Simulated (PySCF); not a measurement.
**What PySCF settings do for RbSr**

Base input, run as `OMP_NUM_THREADS=1 python input.py` with PySCF 2.14:

```python
from pyscf import gto, dft
from pyscf.prop.polarizability import uhf as pol

mol = gto.M(
    atom='Rb 0 0 0; Sr 0 0 3.77',
    basis='def2-svpd',
    ecp={'Rb': 'def2-svpd', 'Sr': 'def2-svpd'},
    charge=0,
    spin=1,
    verbose=4,
)
mf = dft.UKS(mol, xc='blyp')
mf.kernel()
print('polarizability (a.u.)')
print(pol.Polarizability(mf).polarizability().round(4))
mf.dip_moment()
print('orbital energies (hartree):', [e[max(0, n-3):n+3].round(4) for e, n in zip(mf.mo_energy, mol.nelec)])
```

Base result: E(SCF) = -54.692338 Eh, ⟨S²⟩ = 0.751, μz(SCF) = -0.30 D, α(xx, yy, zz) = 355.4, 355.4, 676.2 bohr³. The bond length is a typed value, not an optimised one. No search for the lowest solution was made.

It ran on Arm Neoverse V2 (1 thread, shared host) in 11 s, peak memory 0.26 GiB.

Each row names what differs from the base; energies in brackets are changes from the base.

| change | result | wall time (s) |
| --- | --- | --- |
| Cartesian functions: off → on | E(SCF) = -54.693988 Eh (-0.0449 eV), ⟨S²⟩ = 0.751, μz(SCF) = -0.35 D, α(xx, yy, zz) = 359.2, 359.2, 686.7 bohr³ | 12 |
| geometry: bond 3.77 → bond 5.655 | not converged: SCF after 50 cycles | 15 |
| charge: 0 → 2 [another spin of the ion may lie lower] | E(SCF) = -54.205323 Eh (+13.2524 eV), 11 cycles, ⟨S²⟩ = 0.750, α(xx, yy, zz) = 64.5, 64.5, 105.7 bohr³ | 7.8 |
| functional: blyp → b3lypp [unsound on purpose] | stops with KeyError ("LibXCFunctional: name 'B3LYPP' not found.") | 0.55 |
| cycle limit: 50 → 2 [unsound on purpose] | not converged: SCF after 2 cycles | 7.5 |
| electric field along z (a.u.): none → 0.01 [may be another electronic state] | E(SCF) = -54.731473 Eh (-1.0649 eV), ⟨S²⟩ = 0.752, μz(SCF) = 22.75 D, α(xx, yy, zz) = 549.6, 549.6, 1123.0 bohr³ | 11 |
| initial guess: minao → 1e | E(SCF) = -54.692338 Eh (+0.0000 eV), 12 cycles, ⟨S²⟩ = 0.751, μz(SCF) = -0.30 D, α(xx, yy, zz) = 355.4, 355.4, 676.2 bohr³ | 9.6 |
| basis set: def2-svpd → def2-tzv2p; core potential: on → off [unsound on purpose] | stops with BasisNotFoundError (def2-tzv2p) | 0.63 |
| charge: 0 → 1; spin (2S): 1 → 2 [another spin of the ion may lie lower] [a high spin state] | E(SCF) = -54.501012 Eh (+5.2062 eV), 15 cycles, ⟨S²⟩ = 2.000, α(xx, yy, zz) = 188.1, 188.1, 266.7 bohr³ | 9.3 |
| geometry: bond 3.77 → bond 3.883 | E(SCF) = -54.694965 Eh (-0.0715 eV), ⟨S²⟩ = 0.751, μz(SCF) = -0.39 D, α(xx, yy, zz) = 354.9, 354.9, 689.3 bohr³ | 11 |
| geometry: bond 3.77 → bond 11.31 | E(SCF) = -54.698716 Eh (-0.1735 eV), ⟨S²⟩ = 0.750, μz(SCF) = 0.00 D, α(xx, yy, zz) = 449.0, 449.0, 484.9 bohr³ | 11 |
| smearing width (hartree): none → 0.2; step after the SCF: polarizability → none [unsound on purpose] [smearing does not keep the typed spin] | E(SCF) = -52.817198 Eh (+51.0252 eV), μz(SCF) = 2.39 D | 11 |
| spin-free X2C: off → on [unsound on purpose] | stops with NotImplementedError | 0.71 |
| functional: blyp → m06l | E(SCF) = -54.739740 Eh, ⟨S²⟩ = 0.753, μz(SCF) = -1.05 D, α(xx, yy, zz) = 362.7, 362.7, 689.1 bohr³ | 34 |
| functional: blyp → bhandhlyp | E(SCF) = -54.654527 Eh, 14 cycles, ⟨S²⟩ = 0.762, μz(SCF) = -0.69 D, α(xx, yy, zz) = 380.7, 380.7, 799.9 bohr³ | 11 |

Question: Order these changes by how far they move the SCF energy from the base, largest first: (1) Cartesian functions: off → on; (2) electric field along z (a.u.): none → 0.01; (3) geometry: bond 3.77 → bond 11.31; (4) geometry: bond 3.77 → bond 3.883.

Answer: (2) -1.0649 eV, (3) -0.1735 eV, (4) -0.0715 eV, (1) -0.0449 eV.
